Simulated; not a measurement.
All-electron atom: La+ in [Xe] 5d2.

Calculated with a radial shooting solver on a logarithmic mesh with Libxc functionals: scalar-relativistic Kohn-Sham, LDA (Slater exchange, Perdew-Wang correlation), spin-polarised, spherical densities, finite nucleus; open shells are filled with parallel spins first (spin-orbit coupling, left out, can overturn this in heavy ions); Fermi nuclear charge, rms radius 4.855 fm.

Energy parts (hartree):
| part | energy |
|---|---|
| total | -8486.2861 |
| kinetic | 8973.4761 |
| electron-nucleus | -20534.8447 |
| Hartree | 3271.6952 |
| exchange-correlation | -196.6127 |

Orbitals (lengths in bohr, moments of r in powers of bohr; <r^-3> diverges for s and p1/2):
[
 {"orbital": "1s down", "occ.": "1", "eigenvalue (hartree)": "-1422.631", "<r^-3>": "-", "<r>": "0.02509", "<r^2>": "0.0008551", "<1/r>": "61.95"},
 {"orbital": "1s up", "occ.": "1", "eigenvalue (hartree)": "-1422.631", "<r^-3>": "-", "<r>": "0.02509", "<r^2>": "0.0008551", "<1/r>": "61.95"},
 {"orbital": "2s up", "occ.": "1", "eigenvalue (hartree)": "-226.6294", "<r^-3>": "-", "<r>": "0.1075", "<r^2>": "0.01364", "<1/r>": "14.26"},
 {"orbital": "2s down", "occ.": "1", "eigenvalue (hartree)": "-226.6275", "<r^-3>": "-", "<r>": "0.1075", "<r^2>": "0.01364", "<1/r>": "14.26"},
 {"orbital": "2p up", "occ.": "3", "eigenvalue (hartree)": "-203.2536", "<r^-3>": "7480", "<r>": "0.09428", "<r^2>": "0.01085", "<1/r>": "13.55"},
 {"orbital": "2p down", "occ.": "3", "eigenvalue (hartree)": "-203.2522", "<r^-3>": "7480", "<r>": "0.09428", "<r^2>": "0.01085", "<1/r>": "13.55"},
 {"orbital": "3s up", "occ.": "1", "eigenvalue (hartree)": "-48.56531", "<r^-3>": "-", "<r>": "0.2856", "<r^2>": "0.09319", "<1/r>": "5.163"},
 {"orbital": "3s down", "occ.": "1", "eigenvalue (hartree)": "-48.56415", "<r^-3>": "-", "<r>": "0.2856", "<r^2>": "0.09319", "<1/r>": "5.163"},
 {"orbital": "3p up", "occ.": "3", "eigenvalue (hartree)": "-41.09790", "<r^-3>": "1483", "<r>": "0.2835", "<r^2>": "0.09316", "<1/r>": "4.896"},
 {"orbital": "3p down", "occ.": "3", "eigenvalue (hartree)": "-41.09667", "<r^-3>": "1483", "<r>": "0.2835", "<r^2>": "0.09315", "<1/r>": "4.896"},
 {"orbital": "3d up", "occ.": "5", "eigenvalue (hartree)": "-30.33418", "<r^-3>": "203.7", "<r>": "0.2601", "<r^2>": "0.07981", "<1/r>": "4.645"},
 {"orbital": "3d down", "occ.": "5", "eigenvalue (hartree)": "-30.33254", "<r^-3>": "203.7", "<r>": "0.2601", "<r^2>": "0.07981", "<1/r>": "4.645"},
 {"orbital": "4s up", "occ.": "1", "eigenvalue (hartree)": "-9.90577", "<r^-3>": "-", "<r>": "0.6546", "<r^2>": "0.4835", "<1/r>": "2.153"},
 {"orbital": "4s down", "occ.": "1", "eigenvalue (hartree)": "-9.90281", "<r^-3>": "-", "<r>": "0.6546", "<r^2>": "0.4835", "<1/r>": "2.153"},
 {"orbital": "4p up", "occ.": "3", "eigenvalue (hartree)": "-7.47475", "<r^-3>": "318.7", "<r>": "0.6936", "<r^2>": "0.5470", "<1/r>": "1.986"},
 {"orbital": "4p down", "occ.": "3", "eigenvalue (hartree)": "-7.47188", "<r^-3>": "318.6", "<r>": "0.6936", "<r^2>": "0.5470", "<1/r>": "1.985"},
 {"orbital": "4d up", "occ.": "5", "eigenvalue (hartree)": "-3.95509", "<r^-3>": "35.69", "<r>": "0.7682", "<r^2>": "0.6848", "<1/r>": "1.725"},
 {"orbital": "4d down", "occ.": "5", "eigenvalue (hartree)": "-3.95184", "<r^-3>": "35.70", "<r>": "0.7680", "<r^2>": "0.6841", "<1/r>": "1.725"},
 {"orbital": "5s up", "occ.": "1", "eigenvalue (hartree)": "-1.58611", "<r^-3>": "-", "<r>": "1.562", "<r^2>": "2.744", "<1/r>": "0.8492"},
 {"orbital": "5s down", "occ.": "1", "eigenvalue (hartree)": "-1.56636", "<r^-3>": "-", "<r>": "1.554", "<r^2>": "2.716", "<1/r>": "0.8541"},
 {"orbital": "5p up", "occ.": "3", "eigenvalue (hartree)": "-0.98338", "<r^-3>": "46.15", "<r>": "1.819", "<r^2>": "3.755", "<1/r>": "0.7204"},
 {"orbital": "5p down", "occ.": "3", "eigenvalue (hartree)": "-0.95717", "<r^-3>": "47.18", "<r>": "1.806", "<r^2>": "3.700", "<1/r>": "0.7266"},
 {"orbital": "5d up", "occ.": "2", "eigenvalue (hartree)": "-0.28423", "<r^-3>": "2.338", "<r>": "2.876", "<r^2>": "9.710", "<1/r>": "0.4501"},
 {"orbital": "5d down", "occ.": "0", "eigenvalue (hartree)": "-0.24877", "<r^-3>": "2.354", "<r>": "2.915", "<r^2>": "10.08", "<1/r>": "0.4484"}
]

The highest occupied level is 5d up at -7.734 eV. The density falls to 0.001 e/bohr^3 at r = 4.41 bohr. The electron density at the nucleus is 3.633e+05 e/bohr^3 (large components only). For comparison, the ionisation energy in NIST's Atomic Spectra Database is 11.185 eV (measured). In exact Kohn-Sham theory the highest level is minus the ionisation energy, but local and semilocal functionals leave it too shallow, through self-interaction and a potential that decays too fast; potentials with the right tail come closer. Spin moment in Bohr magnetons: 2. The spin density at the nucleus is -2.291 e/bohr^3 (1s -0.015, 2s -0.129, 3s -0.044, 4s 0.137, 5s -2.240). Summed over all electrons, <r^2> = 59.98 bohr^2, which gives a Langevin (diamagnetic) susceptibility term of -47.5 x 10^-6 cm^3/mol.

Time and hardware: the calculation behind this took 0.2 s (wall time) on one thread (processor not recorded).
